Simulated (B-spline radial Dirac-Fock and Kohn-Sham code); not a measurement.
Calculated with a radial B-spline solver, using ΔSCF Dirac-Fock with Breit, self-energy and vacuum polarisation, finite nucleus, configuration average. Correlation energy is missing from these numbers.

**Question.** An atom or ion in its tabulated ground configuration has these computed binding energies (the last is its least bound level). Which is it?

```
level  binding energy (eV)
   1s              32997.8
   2s               7053.0
2p1/2               6757.2
2p3/2               6499.0
   3s               2814.9
```

**Answer.** Sb³⁹⁺: Z = 51 with 12 electrons, [Ne] 3s2. The hydrogen-like estimate √(E/Ry) = 49.2 for the K level lies 1.8 below Z (screening lowers it, relativity raises it); the outermost level, at 2814.9 eV, points to the charge.

**Question.** Identify the element and charge state from the binding energies below (tabulated ground configuration; the least bound level is included).

```csv
level,binding energy (eV)
K,122099.5
L1,28059.8
L2,27305.7
L3,23458.5
M1,11042.5
M2,10735.9
M3,9715.0
```

**Answer.** U⁷⁴⁺: Z = 92 with 18 electrons, [Ne] 3s2 3p6. The hydrogen-like estimate √(E/Ry) = 94.7 for the K level lies 2.7 above Z (screening lowers it, relativity raises it); the outermost level, at 9715.0 eV, points to the charge.
